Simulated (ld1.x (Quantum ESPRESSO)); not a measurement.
Fr (Z = 87): excitation energies, all-electron against TM

* Element: francium (Fr)
* Generator: ld1.x (Quantum ESPRESSO) 7.5
* Type: norm-conserving Troullier–Martins (Kleinman–Bylander form)
* Functional: LDA (PZ)
* Relativity: fully relativistic
* Frozen core: [Rn]
* Valence charge: 1
* Reference configuration: 6d0 7s1 7p0
* Partial waves: 7p (bound, empty): rc 3.90 bohr; 6d (bound, empty): rc 4.20 bohr; 7s (bound): rc 3.45 bohr
* Local potential: the s channel
* Core correction: Bessel-smoothed model core inside 2.35 bohr

Open shells are filled in proportion to 2j + 1 (rel_dist='average').

Energies are relative to the spin-unpolarised reference configuration 6d0 7s1 7p0; without spin polarisation the order of configurations can differ from experiment.

```tsv
valence configuration	charge	ΔE all-electron (eV)	error AE − PS (meV)
6d0 7s0.5 7p0	+0.5	1.628	-5.6
6d0 7s0 7p1	0	1.707	-14
6d1 7s0 7p0	0	1.988	-1.5
6d0.5 7s0.5 7p0	0	0.999	-0.5
```

Note: ghost states, extra bound levels that the all-electron valence spectrum of the same l lacks: p1/2 at -108.7 eV, p3/2 at -18.2 eV. A true bound ghost makes a file unfit for plane-wave use.

Timing: the run behind this took 1.4 s on one thread (processor not recorded).
